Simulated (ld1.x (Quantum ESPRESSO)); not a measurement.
PBEsol ultrasoft dataset for californium, scalar-relativistic all-electron reference.

- Element: Cf (Z = 98)
- Generator: ld1.x (Quantum ESPRESSO) 7.5
- Type: ultrasoft
- Functional: PBEsol
- Relativity: scalar-relativistic
- Frozen core: [Xe] 4f14 5d10
- Valence charge: 20
- Reference configuration: 5f10 6s2 6p6 6d0.5 7s1.5 7p0
- Partial waves: 6s (bound): rcut 1.85, rcutus 2.50 bohr; 7s (bound): rcut 1.85, rcutus 2.50 bohr; 6p (bound): rcut 2.55, rcutus 3.30 bohr; 7p (bound, empty): rcut 2.55, rcutus 3.30 bohr; 6d (bound): rcut 3.85, rcutus 4.40 bohr; 6d channel at 0.3 Ry: rcut 3.85, rcutus 4.40 bohr; 5f (bound): rcut 1.05, rcutus 1.15 bohr; 5f channel at 0.7 Ry: rcut 1.05, rcutus 1.15 bohr
- Local potential: all-electron potential smoothed inside 1.85 bohr (lloc = -1)
- Core correction: a·sin(br)/r model core inside 1.15 bohr
- Augmentation charge: built from norm-conserving waves at rcut, not smoothed further

All-electron outer shells of the reference configuration (PBEsol, scalar-relativistic, ld1.x):

| shell | level (eV) | outermost node (bohr) | outermost maximum (bohr) |
| --- | --- | --- | --- |
| 5p | -262.03 | 0.37 | 0.63 |
| 5d | -126.29 | 0.39 | 0.71 |
| 6s | -56.25 | 0.69 | 1.18 |
| 6p | -24.09 | 0.79 | 1.44 |
| 7s | -4.00 | 1.56 | 3.29 |
| 5f | -3.98 | 0.38 | 0.87 |
| 7p | -0.90 | 2.05 | 5.09 |
| 6d | -0.78 | 0.95 | 2.44 |

Problem. Is a potential produced?

Solution. No. ld1.x (Quantum ESPRESSO) 7.5 stopped with "run_pseudo: Errors in PS-KS equation": the pseudo-atom solver did not find the valence states with the expected number of nodes, which is the usual sign of a ghost state. Before that it printed "Warning: n=1, l=0 expected 0 nodes, found 1".

Time and hardware: the calculation behind this lasted 1.3 s of wall time on one thread (processor not recorded).
